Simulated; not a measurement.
Gas-phase electronic energies from the program, PBE0-D4/def2-TZVP geometries. CBS: MP2 limit from def2 TZ/QZ plus the TZ coupled-cluster correction, frozen cores. This one scheme is used for every species. DFT in def2-TZVPP. One conformer a species, not always the lowest.

`CCSBF` + H–F → `FBSCF` + CH₄  (substitution at a C–C bond)

`CCSBF`:

Cartesian coordinates in Å:
```
C -1.011 0.770 -0.796
C 0.117 -0.236 -0.876
S 1.529 0.199 0.188
B 1.059 -0.587 1.718
F 1.848 -0.460 2.775
H -1.808 0.502 -1.495
H -0.662 1.774 -1.045
H -1.435 0.802 0.209
H 0.525 -0.292 -1.886
H -0.218 -1.237 -0.601
H 0.056 -1.234 1.811
```

H–F:

```xyz
2

F    -0.383   -0.250    0.053
H     0.383    0.250   -0.053
```

`FBSCF`:

```xyz
8

F     0.153    1.835   -0.390
B    -0.569    1.340    0.602
S    -0.712   -0.425    0.871
C     0.349   -1.093   -0.431
F     1.646   -1.207   -0.008
H    -1.158    2.078    1.333
H    -0.027   -2.088   -0.674
H     0.320   -0.441   -1.304
```

CH₄:

Z-matrix (Å, degrees):
```
C
H 1 1.090
H 1 1.090 2 109.5
H 1 1.090 2 109.5 3 -120.0
H 1 1.090 2 109.5 3 120.0
```

```json
{"level": "r2SCAN-D4", "ΔE (kcal/mol)": "7.7", "difference from CCSD(T)/CBS": "-4.2"}
{"level": "r2SCAN0-D4", "ΔE (kcal/mol)": "9.2", "difference from CCSD(T)/CBS": "-2.7"}
{"level": "B2PLYP", "ΔE (kcal/mol)": "8.4", "difference from CCSD(T)/CBS": "-3.5"}
{"level": "r2SCAN", "ΔE (kcal/mol)": "7.4", "difference from CCSD(T)/CBS": "-4.5"}
{"level": "CAM-B3LYP", "ΔE (kcal/mol)": "6.4", "difference from CCSD(T)/CBS": "-5.5"}
{"level": "LC-ωPBE", "ΔE (kcal/mol)": "9.0", "difference from CCSD(T)/CBS": "-2.9"}
{"level": "RPA@PBE/def2-TZVPP", "ΔE (kcal/mol)": "9.6", "difference from CCSD(T)/CBS": "-2.3"}
{"level": "HF/def2-SVP", "ΔE (kcal/mol)": "5.2", "difference from CCSD(T)/CBS": "-6.7"}
{"level": "SCS-MP2/def2-TZVPP", "ΔE (kcal/mol)": "11.2", "difference from CCSD(T)/CBS": "-0.7"}
{"level": "HF/def2-QZVPP", "ΔE (kcal/mol)": "6.3", "difference from CCSD(T)/CBS": "-5.6"}
{"level": "CCSD(T)/CBS", "ΔE (kcal/mol)": "11.9", "difference from CCSD(T)/CBS": "0"}
```

Largest T1 diagnostic among the species: 0.013.

At CCSD(T), def2-SVP lies −2.7 kcal/mol from the extrapolated value and def2-TZVPP −1.0 kcal/mol. From BLYP to BHLYP (50 % exact exchange), in def2-TZVPP and without D4, ΔE moves by +2.5 kcal/mol. Leaving LDA and LC-ωPBE aside and taking each functional with its dispersion term where it has one, the values, not all of them listed here, spread over 4.8 kcal/mol, from BLYP-D4 to PBE-QIDH. LDA lies +1.8 kcal/mol from PBE without D4.

CCSD(T)/CBS has its own doubt, a few kJ/mol and more with outer-core shells, so smaller differences from it don't rank the levels.

Wall times of runs on species here (2 to 11 atoms): BLYP-D4/def2-TZVPP single point (4 runs), 0.15 to 2.6 s each on 2 to 4 threads; CCSD(T)/def2-SVP single point (4 runs), 0.15 to 5.5 s each on 2 to 4 threads; CCSD(T)/def2-QZVPP single point (2 runs), 0.75 to 4.8 s each on 2 threads; LC-wPBE/def2-TZVPP single point (2 runs), 2.6 to 4.2 s each on 2 to 4 threads; MP2/def2-QZVPP single point (2 runs), 23 s each on 2 to 4 threads; PBE0-D4/def2-TZVP vibrational analysis (4 runs), 1.2 s to 2.4 min each on 2 to 4 threads. The processor was Arm Neoverse V1 (where recorded). Some hosts were shared, so the times are rough. The program was a development build.
